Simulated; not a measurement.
Charge is removed step by step from the 7s level of Cn, starting from [Rn] 5f14 6d10 7s2. All-electron calculation, scalar-relativistic Kohn-Sham, r2SCAN, spin-unpolarised, spherical densities, finite nucleus; meta-GGA in the generalised Kohn-Sham scheme; Fermi nuclear charge, rms radius 6.07 fm (estimated from 0.836 A^(1/3) + 0.57 fm). Program: a radial shooting solver on a logarithmic mesh with Libxc functionals.

\begin{tabular}{lrrr}
removed (e) & E - E(0) (eV) & eigenvalue (eV) & E minus straight line (eV) \\ \hline
0 & 0.000 & -9.613 & 0.000 \\
0.125 & 1.263 & -10.608 & -0.446 \\
0.25 & 2.650 & -11.614 & -0.767 \\
0.375 & 4.164 & -12.630 & -0.962 \\
0.5 & 5.805 & -13.656 & -1.030 \\
0.625 & 7.575 & -14.691 & -0.968 \\
0.75 & 9.475 & -15.736 & -0.777 \\
0.875 & 11.506 & -16.789 & -0.455 \\
1 & 13.670 & -17.851 & 0.000 \\
\end{tabular}

Removing the whole electron costs 13.670 eV by Delta-SCF, against 9.613 eV from minus the eigenvalue at the starting occupation. Slater's transition state (half an electron removed) gives 13.656 eV. Integrating minus the eigenvalue over the occupation (Janak's theorem) gives 13.681 eV. In this scalar-relativistic scheme the density is built from large components alone, so the theorem holds only approximately. The mean slope of the eigenvalue, de/dn, is 8.24 eV per electron.

Cost: 9 timed runs behind this took 0.23 to 0.3 s of wall time each (median 0.29 s), on one thread (processor not recorded).
